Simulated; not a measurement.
## Ligand exchange: CuH + C3H6I2 → CuI + C3H7I

Species: CuH, singlet; C3H6I2 (1,2-diiodopropane) `CC(I)CI`, singlet; CuI, singlet; C3H7I (1-iodopropane) `CCCI`, singlet. The partners trade H for I: Cu–H and C–I bonds give way to Cu–I and C–H.

Shapes, held fixed at every level: PBE0-D4/def2-TZVP. Flexible molecules stand in one conformer, not always the lowest. Programs: an electronic-structure code. Electronic energies: no zero-point or thermal term.

| level | kind | ΔE (kJ/mol) |
| --- | --- | --- |
| HF/def2-TZVPP | Hartree–Fock | -281.6 |
| PBE-D4/def2-TZVPP | GGA | -180.2 |
| r2SCAN-D4/def2-TZVPP | meta-GGA | -197.1 |
| B3LYP-D4/def2-TZVPP | global hybrid | -197.0 |
| PBE0-D4/def2-TZVPP | global hybrid | -207.8 |
| wB97X-V/def2-TZVPP | range-separated hybrid | -216.0 |
| wB97M-V/def2-TZVPP | range-separated hybrid | -210.0 |

wB97M-V/def2-TZVPP gives ΔE = -210.0 kJ/mol; the levels span -281.6 to -180.2. The median of the levels is -207.8. No measured value is set beside it here. For atoms past krypton def2 sets carry core potentials with scalar relativity. Relativity is left out for Cu.

Time and hardware: 32 timed runs behind this (inputs of 2 to 11 atoms) needed 0.55 s to 3 min of wall time each (median 4 s), on 1 to 4 threads of various AMD EPYC and Arm Neoverse processors, plus one NVIDIA H100 GPU for 8 of the runs. The hosts and some GPUs were shared with other jobs. The program was a development build.
